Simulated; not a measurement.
Neutral einsteinium, 99 electrons, occupied as [Rn] 5f9 7s2 7p2 (not the ground configuration).

All-electron calculation, scalar-relativistic Kohn-Sham, LDA (Slater exchange, Perdew-Wang correlation), spin-unpolarised, spherical densities, point nucleus. Program: a radial shooting solver on a logarithmic mesh with Libxc functionals.

Energy parts (hartree):
part                       energy
total                 -33813.9010
kinetic                41296.7069
electron-nucleus      -86980.2093
Hartree                12393.0355
exchange-correlation    -523.4342

Orbitals (lengths in bohr, moments of r in powers of bohr; r(max) is where P^2 peaks):
[
 {"orbital": "1s", "occ.": "2", "eigenvalue (hartree)": "-5118.848", "<r^2>": "0.0002105", "r(max)": "0.007041", "<1/r>": "141.8", "<r>": "0.01217"},
 {"orbital": "2s", "occ.": "2", "eigenvalue (hartree)": "-985.5498", "<r^2>": "0.003116", "r(max)": "0.04290", "<1/r>": "33.43", "<r>": "0.05107"},
 {"orbital": "2p", "occ.": "6", "eigenvalue (hartree)": "-794.2828", "<r^2>": "0.002918", "r(max)": "0.03758", "<1/r>": "26.55", "<r>": "0.04874"},
 {"orbital": "3s", "occ.": "2", "eigenvalue (hartree)": "-254.9748", "<r^2>": "0.02001", "r(max)": "0.1221", "<1/r>": "12.21", "<r>": "0.1321"},
 {"orbital": "3p", "occ.": "6", "eigenvalue (hartree)": "-202.8487", "<r^2>": "0.02220", "r(max)": "0.1270", "<1/r>": "10.30", "<r>": "0.1382"},
 {"orbital": "3d", "occ.": "10", "eigenvalue (hartree)": "-163.0237", "<r^2>": "0.01861", "r(max)": "0.1042", "<1/r>": "9.472", "<r>": "0.1262"},
 {"orbital": "4s", "occ.": "2", "eigenvalue (hartree)": "-68.07416", "<r^2>": "0.09095", "r(max)": "0.2710", "<1/r>": "5.347", "<r>": "0.2839"},
 {"orbital": "4p", "occ.": "6", "eigenvalue (hartree)": "-51.12184", "<r^2>": "0.1087", "r(max)": "0.2937", "<1/r>": "4.591", "<r>": "0.3095"},
 {"orbital": "4d", "occ.": "10", "eigenvalue (hartree)": "-35.96664", "<r^2>": "0.1176", "r(max)": "0.2962", "<1/r>": "4.143", "<r>": "0.3199"},
 {"orbital": "4f", "occ.": "14", "eigenvalue (hartree)": "-20.53187", "<r^2>": "0.1117", "r(max)": "0.2533", "<1/r>": "3.805", "<r>": "0.3101"},
 {"orbital": "5s", "occ.": "2", "eigenvalue (hartree)": "-16.07215", "<r^2>": "0.3714", "r(max)": "0.5520", "<1/r>": "2.474", "<r>": "0.5764"},
 {"orbital": "5p", "occ.": "6", "eigenvalue (hartree)": "-10.63196", "<r^2>": "0.4796", "r(max)": "0.6182", "<1/r>": "2.102", "<r>": "0.6537"},
 {"orbital": "5d", "occ.": "10", "eigenvalue (hartree)": "-5.44888", "<r^2>": "0.6456", "r(max)": "0.6896", "<1/r>": "1.767", "<r>": "0.7543"},
 {"orbital": "6s", "occ.": "2", "eigenvalue (hartree)": "-2.64929", "<r^2>": "1.737", "r(max)": "1.149", "<1/r>": "1.067", "<r>": "1.247"},
 {"orbital": "6p", "occ.": "6", "eigenvalue (hartree)": "-1.32970", "<r^2>": "2.705", "r(max)": "1.384", "<1/r>": "0.8354", "<r>": "1.552"},
 {"orbital": "5f", "occ.": "9", "eigenvalue (hartree)": "-0.71292", "<r^2>": "1.358", "r(max)": "0.8357", "<1/r>": "1.242", "<r>": "1.063"},
 {"orbital": "7s", "occ.": "2", "eigenvalue (hartree)": "-0.30583", "<r^2>": "11.53", "r(max)": "2.799", "<1/r>": "0.3936", "<r>": "3.202"},
 {"orbital": "7p", "occ.": "2", "eigenvalue (hartree)": "-0.10658", "<r^2>": "24.32", "r(max)": "3.910", "<1/r>": "0.2692", "<r>": "4.625"}
]

The highest occupied level is 7p at -2.900 eV. The density falls to 0.001 e/bohr^3 at r = 5.63 bohr. Summed over all electrons, <r^2> = 117.6 bohr^2, which gives a Langevin (diamagnetic) susceptibility term of -93.2 x 10^-6 cm^3/mol.

The calculation behind this took 0.27 s of wall time on one thread (processor not recorded).
